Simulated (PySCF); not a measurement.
**Sg¹⁰²⁺ (seaborgium, charge +102): Hartree-Fock from Schrödinger to Dirac-Coulomb-Breit**

Occupied: 1s1/2, 2s1/2. Hartree-Fock calculated with PySCF 2.14 in an even-tempered Gaussian basis (15 s from 39 bohr⁻², ratio 2.7; 14 p from 47 bohr⁻², ratio 2.7), Gaussian nucleus throughout. NR is non-relativistic, sf-X2C the spin-free one-electron X2C Hamiltonian, X2C adds the bare one-electron spin-orbit term, X2C-SNSO screens it by Boettger's factors, DC is four-component Dirac-Coulomb, and the Gaunt and Breit terms are added at first order (total energies over the DC spinors, levels after relaxing the spinors in that mean field). QED terms are absent. Levels marked empty are virtual spinors of this ion.

| Hamiltonian | E (hartree) | E − E(DC) (hartree) | CPU seconds |
| --- | --- | --- | --- |
| NR | -13876.7126 | 3183.3205 | 0.3 |
| sf-X2C | -17043.8548 | 16.1784 | 0.18 |
| X2C | -17043.8548 | 16.1784 | 0.18 |
| X2C-SNSO | -17043.8548 | 16.1784 | 0.18 |
| DC | -17060.0332 | 0.0000 | 4.5 |
| DC+Gaunt | -17034.5312 | 25.5020 | 8.1 |
| DC+Breit | -17035.1669 | 24.8662 | 73 |

| level (eV) | NR | sf-X2C | X2C | X2C-SNSO | DC | DC+Gaunt | DC+Breit |
| --- | --- | --- | --- | --- | --- | --- | --- |
| 1s1/2 | -149915.1 | -181861.6 | -181861.6 | -181861.6 | -182237.6 | -181632.8 | -181641.1 |
| 2s1/2 | -36643.7 | -46703.5 | -46703.5 | -46703.5 | -46762.5 | -46680.2 | -46688.8 |
| 2p1/2 (empty) | -36038.3 | -39237.7 | -45931.1 | -45741.2 | -45832.6 | -45687.7 | -45702.5 |
| 2p3/2 (empty) | -36038.3 | -39237.7 | -37239.2 | -37272.4 | -37283.2 | -37220.5 | -37236.2 |
| 3s1/2 (empty) | -15928.2 | -19310.8 | -19310.8 | -19310.8 | -19326.8 | -19304.7 | -19308.2 |

```
interval (eV)   X2C  X2C-SNSO    DC  DC+Gaunt  DC+Breit
2p3/2 − 2p1/2  8692      8469  8549      8467      8466
```

Weight of the small component: 1s1/2 0.180, 2s1/2 0.0460, 2p1/2 0.0458, 2p3/2 0.0371, 3s1/2 0.0190.

Koopmans' value for the highest occupied level at DC+Breit: 46688.8 eV, against an ionisation energy of 46600 ± 500 eV (theoretical estimate listed by NIST; NIST Atomic Spectra Database, ionization energies); the former lacks relaxation, correlation, QED and recoil.

The whole ladder took 87 s of wall time on 1 thread of Intel(R) Xeon(R) Platinum 8259CL CPU @ 2.50GHz (shared host), launched as `OMP_NUM_THREADS=1 python relrun2.py TASK.json OUT` (a driver that calls PySCF for each Hamiltonian).
